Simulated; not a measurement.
Computed with an electronic-structure code on PBE0-D4/def2-TZVP structures; ΔE is electronic, products minus reactants. CBS: MP2 limit from def2 TZ/QZ plus the TZ coupled-cluster correction, frozen cores. Functionals use def2-TZVPP. B3LYP here is the variant with VWN-RPA as its local correlation; programs differ in this. For Se outer-core shells are correlated without core-valence functions, which leaves a few kJ/mol of doubt a bond. Scalar relativity is left out up to krypton. One conformer a species, not always the lowest.

Consider the redistribution: 2 `C[Se][SiH2]S` → `C[Se][SiH2][Se]C` + `S[SiH2]S`.

| level | ΔE (kJ/mol) | difference from CCSD(T)/CBS |
| --- | --- | --- |
| PBE-D4 | 11.0 | 1.9 |
| r2SCAN-D4 | 10.9 | 1.8 |
| PBE0-D4 | 10.6 | 1.5 |
| B3LYP-D4 | 10.4 | 1.3 |
| ωB97X-V | 9.9 | 0.8 |
| ωB97M-V | 10.2 | 1.1 |
| B2PLYP | 9.5 | 0.4 |
| PBE | 10.4 | 1.3 |
| r2SCAN | 10.8 | 1.7 |
| PBE0 | 10.0 | 0.9 |
| B3LYP | 9.5 | 0.4 |
| HF/def2-TZVPP | 8.1 | -1.0 |
| MP2/def2-TZVPP | 9.6 | 0.5 |
| SCS-MP2/def2-TZVPP | 9.0 | -0.1 |
| CCSD/def2-TZVPP | 8.8 | -0.3 |
| CCSD(T)/def2-TZVPP | 9.2 | 0.1 |
| HF/def2-QZVPP | 7.7 | -1.4 |
| MP2/def2-QZVPP | 9.4 | 0.3 |
| SCS-MP2/def2-QZVPP | 8.8 | -0.3 |
| HF/CBS(def2) | 7.6 | -1.5 |
| MP2/CBS(def2) | 9.5 | 0.4 |
| CCSD/CBS(def2) | 8.7 | -0.4 |
| CCSD(T)/CBS | 9.1 | 0 |

Largest T1 diagnostic among the species: 0.011.

CCSD(T)/CBS has its own doubt, a few kJ/mol and more with outer-core shells, so smaller differences from it don't rank the levels.

Wall-clock times of runs on species here (7 to 13 atoms): PBE-D4/def2-TZVPP single point (3 runs), 2.5 to 3.1 s each on 2 to 4 threads, plus one NVIDIA H100 GPU for one of the runs; PBE0-D4/def2-TZVP vibrational analysis, 75 s on 2 threads. They ran on AMD EPYC 7R13 or Arm Neoverse V1 (where recorded). Some hosts and some GPUs were shared with other jobs. The program was a development build.
